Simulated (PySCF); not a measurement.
Species: Ga(OEt2)H3, C4H13GaO.
Z-matrix (Å and degrees, PBE0-D3(BJ)/def2-SVP geometry), rows numbered from 1:
```
Ga
O   1  2.1186
C   2  1.4277  1  120.93
C   3  1.5111  2  112.87  1   -64.31
C   2  1.4240  1  119.82  3  -167.38
C   5  1.5115  2  113.67  1    92.79
H   3  1.1029  2  107.87  1   171.82
H   3  1.1008  2  106.04  1    56.67
H   4  1.0989  3  112.05  2   -62.59
H   4  1.0998  3  110.55  2    58.22
H   4  1.1006  3  109.55  2   177.16
H   5  1.1043  2  108.10  1  -142.85
H   5  1.0996  2  104.79  1   -28.47
H   6  1.1002  5  112.10  2    66.41
H   6  1.1005  5  109.56  2  -174.22
H   6  1.0999  5  110.60  2   -54.96
H   1  1.5810  2   96.23  3  -148.65
H   1  1.5835  2   99.99  3    91.88
H   1  1.5814  2   96.36  3   -27.92
```

Level of theory: PySCF 2.14.0, density-fitted response routines, TDDFT PBE0/def2-SVPD, vertical, gas phase, core orbitals frozen in the response. Relativistic effects, spin–orbit coupling among them, are left out although an element past zinc is present.

Kohn–Sham orbitals with the atoms that hold most of them (Löwdin shares over 4%, at most four atoms; ? is withheld):

```tsv
orbital	ε (eV)	atoms
LUMO+2	1.01	Ga1 30%, H14 10%, H7 8%, C6 8%
LUMO+1	0.47	Ga1 49%, O2 7%, H17 6%, H18 6%
LUMO	0.27	?
HOMO	-7.38	?
HOMO-1	-7.59	Ga1 39%, H19 31%, H17 20%
HOMO-2	-8.75	O2 47%, C3 9%, C5 8%, C6 8%
HOMO-3	-9.71	O2 26%, Ga1 13%, C3 10%, H7 7%
```

Problem. Which atoms hold the LUMO, and with what shares?

Solution. Ga1 (bonded to O and 3 H) 24%; C6 (bonded to C and 3 H) 9%; C5 (bonded to C, O and 2 H) 8%; C3 (bonded to C, O and 2 H) 8%. By element: gallium 24%, carbon 24% or more.

Problem. Which atoms hold the HOMO, and with what shares?

Solution. Ga1 (bonded to O and 3 H) 37%; H18 (bonded to Ga) 32%; H17 (bonded to Ga) 15%; O2 (bonded to 2 C and Ga) 8%. By element: hydrogen 47% or more, gallium 37%, oxygen 8%.

Problem. The HOMO–LUMO gap is 7.65 eV. Where does the response calculation put the lowest singlet, and from which orbitals?

Solution. S1 is at 6.39 eV (f = 0.0007), 1.27 eV below the gap, made of HOMO→LUMO (66%), HOMO→LUMO+1 (31%). Without the coupling terms of the response equations the lowest excitation would equal the gap.

Next come S2 at 6.60 eV (f 0.0041), HOMO-1→LUMO (64%), HOMO-1→LUMO+1 (33%); S3 at 6.86 eV (f 0.074), HOMO→LUMO+1 (67%), HOMO→LUMO (29%); S4 at 7.07 eV (f 0.097), HOMO-1→LUMO+1 (65%), HOMO-1→LUMO (29%); S5 at 7.49 eV (f 0.041), HOMO→LUMO+2 (74%), HOMO→LUMO+3 (14%).

Löwdin shares depend on the basis, the more so with diffuse functions.

Time: 2.9 min wall (grids of density and orbitals included); peak memory 1.1 GiB. Hardware: one thread of an Intel Xeon at 2.50 GHz, no GPU, shared host.

One conformer stands for the species.
